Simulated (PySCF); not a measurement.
PySCF input (CCSD(T)/cc-pVDZ):

```python
from pyscf import gto, scf, mp, cc as ccmod

mol = gto.M(
    atom='''
    Al   -0.00000000   -0.00000000   -1.32719352
    Cl    0.00000000    0.00000000    1.01491269
    ''',
    basis='cc-pvdz',
    charge=-1,
    spin=1,
    symmetry='C2v',
    verbose=4,
)

mf = scf.UHF(mol)
mf.conv_tol = 1e-10
mf.max_cycle = 100
mf.kernel()
mp2 = mp.MP2(mf, frozen=10).run()
cc = ccmod.CCSD(mf, frozen=10)
cc.max_cycle = 100
cc.kernel()
et = cc.ccsd_t()
print(f'E(CCSD(T)) = {cc.e_tot + et:.9f}')
```

Output:

```
PySCF version 2.14.0

[INPUT] verbose = 4
[INPUT] num. atoms = 2
[INPUT] num. electrons = 31
[INPUT] charge = -1
[INPUT] spin (= nelec alpha-beta = 2S) = 1
[INPUT] symmetry C2v subgroup None
[INPUT] Mole.unit = angstrom
[INPUT] Symbol           X                Y                Z      unit          X                Y                Z       unit  Magmom
[INPUT]  1 Al     0.000000000000   0.000000000000  -1.327193520000 AA    0.000000000000   0.000000000000  -2.508032267097 Bohr   0.0
[INPUT]  2 Cl     0.000000000000   0.000000000000   1.014912690000 AA    0.000000000000   0.000000000000   1.917907024446 Bohr   0.0

nuclear repulsion = 49.9329036035987
point group symmetry = Coov, use subgroup C2v
symmetry origin: [ 0.00000000e+00  0.00000000e+00 -1.88972606e-09]
symmetry axis x: [1. 0. 0.]
symmetry axis y: [0. 1. 0.]
symmetry axis z: [0. 0. 1.]
num. orbitals of irrep A1 = 18
num. orbitals of irrep A2 = 2
num. orbitals of irrep B1 = 8
num. orbitals of irrep B2 = 8
number of shells = 10
number of NR pGTOs = 82
number of NR cGTOs = 36
basis = cc-pvdz
ecp = {}

******** <class 'pyscf.scf.uhf_symm.SymAdaptedUHF'> ********
method = SymAdaptedUHF
initial guess = minao
damping factor = 0
level_shift factor = 0
DIIS = <class 'pyscf.scf.diis.CDIIS'>
diis_start_cycle = 1
diis_space = 8
diis_damp = 0
SCF conv_tol = 1e-10
SCF conv_tol_grad = None
SCF max_cycles = 100
direct_scf = True
direct_scf_tol = 1e-13
number electrons alpha = 16  beta = 15
Freeze 0 electrons in irreps []
    31 free electrons in irreps A1 A2 B1 B2
Set gradient conv threshold to 1e-05
init E= -701.272410993224
alpha HOMO (B1) = 0.0182179161203266  LUMO (B2) = 0.0182179161203262
beta  HOMO (A1) = -0.27361481509509  LUMO (B2) = 0.0182179161203262

WARN: HOMO 0.0182179161203266 >= LUMO 0.0182179161203262

WARN: alpha-B1 HOMO 0.0182179161203266 > system LUMO 0.0182179161203262

WARN: alpha-B2 LUMO 0.0182179161203262 < system HOMO 0.0182179161203266

WARN: beta-B1 LUMO 0.0182179161203266 < system HOMO 0.0182179161203266

WARN: beta-B2 LUMO 0.0182179161203262 < system HOMO 0.0182179161203266

cycle= 1 E= -701.436328816889  delta_E= -0.164  |g|= 0.192  |ddm|= 0.94
alpha HOMO (B1) = 0.00803964152898295  LUMO (B2) = 0.216393854562722
beta  HOMO (A1) = -0.0973508358968862  LUMO (B2) = 0.230601734352577
  HOMO = 0.00803964152898  LUMO = 0.216393854563  gap/eV = 5.66961
cycle= 2 E= -701.465804572723  delta_E= -0.0295  |g|= 0.0792  |ddm|= 0.358
alpha HOMO (B1) = 0.00397686290211885  LUMO (B2) = 0.21917008937896
beta  HOMO (A1) = -0.105374566599123  LUMO (B2) = 0.23201596196128
  HOMO = 0.00397686290212  LUMO = 0.219170089379  gap/eV = 5.85571
cycle= 3 E= -701.470045418817  delta_E= -0.00424  |g|= 0.017  |ddm|= 0.101
alpha HOMO (B1) = -0.00247846135370167  LUMO (B2) = 0.219132336880474
beta  HOMO (A1) = -0.107125972390395  LUMO (B2) = 0.230227810582177
  HOMO = -0.0024784613537  LUMO = 0.21913233688  gap/eV = 6.03034
cycle= 4 E= -701.470820277035  delta_E= -0.000775  |g|= 0.00569  |ddm|= 0.0684
alpha HOMO (B1) = -0.00362877052532773  LUMO (B2) = 0.219998791423467
beta  HOMO (A1) = -0.105977133330486  LUMO (B2) = 0.230680573319197
  HOMO = -0.00362877052533  LUMO = 0.219998791423  gap/eV = 6.08522
cycle= 5 E= -701.47094197101  delta_E= -0.000122  |g|= 0.00291  |ddm|= 0.0233
alpha HOMO (B1) = -0.00440636876342548  LUMO (B2) = 0.219977799126994
beta  HOMO (A1) = -0.106280564774754  LUMO (B2) = 0.23076117328648
  HOMO = -0.00440636876343  LUMO = 0.219977799127  gap/eV = 6.10580
cycle= 6 E= -701.470986084435  delta_E= -4.41e-05  |g|= 0.00146  |ddm|= 0.0147
alpha HOMO (B1) = -0.00450326712139759  LUMO (B2) = 0.22001396533071
beta  HOMO (A1) = -0.106363299735304  LUMO (B2) = 0.231039048125198
  HOMO = -0.0045032671214  LUMO = 0.220013965331  gap/eV = 6.10943
cycle= 7 E= -701.470998669267  delta_E= -1.26e-05  |g|= 0.00061  |ddm|= 0.00898
alpha HOMO (B1) = -0.00456130285132983  LUMO (B2) = 0.219840484231498
beta  HOMO (A1) = -0.106572958981065  LUMO (B2) = 0.231094621627125
  HOMO = -0.00456130285133  LUMO = 0.219840484231  gap/eV = 6.10628
cycle= 8 E= -701.471000825659  delta_E= -2.16e-06  |g|= 0.000144  |ddm|= 0.0045
alpha HOMO (B1) = -0.00455117947786654  LUMO (B2) = 0.21981756440072
beta  HOMO (A1) = -0.1066155502078  LUMO (B2) = 0.231117225862114
  HOMO = -0.00455117947787  LUMO = 0.219817564401  gap/eV = 6.10538
cycle= 9 E= -701.471000896424  delta_E= -7.08e-08  |g|= 4.16e-05  |ddm|= 0.000781
alpha HOMO (B1) = -0.00455076823737222  LUMO (B2) = 0.219814624507279
beta  HOMO (A1) = -0.106626228755814  LUMO (B2) = 0.231117773091727
  HOMO = -0.00455076823737  LUMO = 0.219814624507  gap/eV = 6.10529
cycle= 10 E= -701.471000901149  delta_E= -4.73e-09  |g|= 7.97e-06  |ddm|= 0.000247
alpha HOMO (B1) = -0.00455088295603412  LUMO (B2) = 0.219814780594621
beta  HOMO (A1) = -0.106626884566043  LUMO (B2) = 0.23111714440877
  HOMO = -0.00455088295603  LUMO = 0.219814780595  gap/eV = 6.10530
cycle= 11 E= -701.471000901291  delta_E= -1.42e-10  |g|= 1.82e-06  |ddm|= 3.88e-05
alpha HOMO (B1) = -0.00455070115517331  LUMO (B2) = 0.21981502349437
beta  HOMO (A1) = -0.106626950480295  LUMO (B2) = 0.231117059249007
  HOMO = -0.00455070115517  LUMO = 0.219815023494  gap/eV = 6.10530
cycle= 12 E= -701.471000901299  delta_E= -7.28e-12  |g|= 6.2e-07  |ddm|= 5.2e-06
alpha HOMO (B1) = -0.00455074311120063  LUMO (B2) = 0.219815015232532
beta  HOMO (A1) = -0.106626957596721  LUMO (B2) = 0.231116998945752
  HOMO = -0.0045507431112  LUMO = 0.219815015233  gap/eV = 6.10530
Extra cycle  E= -701.471000901298  delta_E= 1.14e-13  |g|= 3.32e-07  |ddm|= 9.23e-07
converged SCF energy = -701.471000901298  <S^2> = 0.77352129  2S+1 = 2.0233846

******** <class 'pyscf.mp.ump2.UMP2'> ********
nocc = (np.int64(6), np.int64(5)), nmo = (26, 26)
frozen orbitals 10
E(UMP2) = -701.649710807457  E_corr = -0.178709906158942
E(SCS-UMP2) = -701.64656959015  E_corr = -0.175568688851939
E_corr(same-spin) = -0.0448652290832211
E_corr(oppo-spin) = -0.133844677075721

******** <class 'pyscf.cc.uccsd.UCCSD'> ********
CC2 = 0
CCSD nocc = (np.int64(6), np.int64(5)), nmo = (26, 26)
frozen orbitals 10
max_cycle = 100
direct = 0
conv_tol = 1e-07
conv_tol_normt = 1e-06
diis_space = 6
diis_start_cycle = 0
diis_start_energy_diff = 1e+09
Init t2, MP2 energy = -0.178709904052028
Init E_corr(UCCSD) = -0.178709904052158
cycle = 1  E_corr(UCCSD) = -0.196327938693065  dE = -0.0176180346  norm(t1,t2) = 0.0699353
cycle = 2  E_corr(UCCSD) = -0.201369670817283  dE = -0.00504173212  norm(t1,t2) = 0.0296315
cycle = 3  E_corr(UCCSD) = -0.204372916730491  dE = -0.00300324591  norm(t1,t2) = 0.0159027
cycle = 4  E_corr(UCCSD) = -0.204653616846224  dE = -0.000280700116  norm(t1,t2) = 0.00468121
cycle = 5  E_corr(UCCSD) = -0.204538412505244  dE = 0.000115204341  norm(t1,t2) = 0.00228909
cycle = 6  E_corr(UCCSD) = -0.204566457792823  dE = -2.80452876e-05  norm(t1,t2) = 0.000712716
cycle = 7  E_corr(UCCSD) = -0.204568106785936  dE = -1.64899311e-06  norm(t1,t2) = 0.000278301
cycle = 8  E_corr(UCCSD) = -0.204567139922636  dE = 9.668633e-07  norm(t1,t2) = 0.000106998
cycle = 9  E_corr(UCCSD) = -0.204565806302597  dE = 1.33362004e-06  norm(t1,t2) = 4.57689e-05
cycle = 10  E_corr(UCCSD) = -0.204566080544683  dE = -2.74242086e-07  norm(t1,t2) = 1.18307e-05
cycle = 11  E_corr(UCCSD) = -0.204566073848518  dE = 6.69616515e-09  norm(t1,t2) = 4.40185e-06
cycle = 12  E_corr(UCCSD) = -0.204566035123185  dE = 3.87253324e-08  norm(t1,t2) = 1.59645e-06
cycle = 13  E_corr(UCCSD) = -0.204566004405886  dE = 3.07172995e-08  norm(t1,t2) = 6.48942e-07
UCCSD converged
E(UCCSD) = -701.6755669057044  E_corr = -0.2045660044058858
UCCSD(T) correction = -0.00418593182174776
E(CCSD(T)) = -701.679752838
```
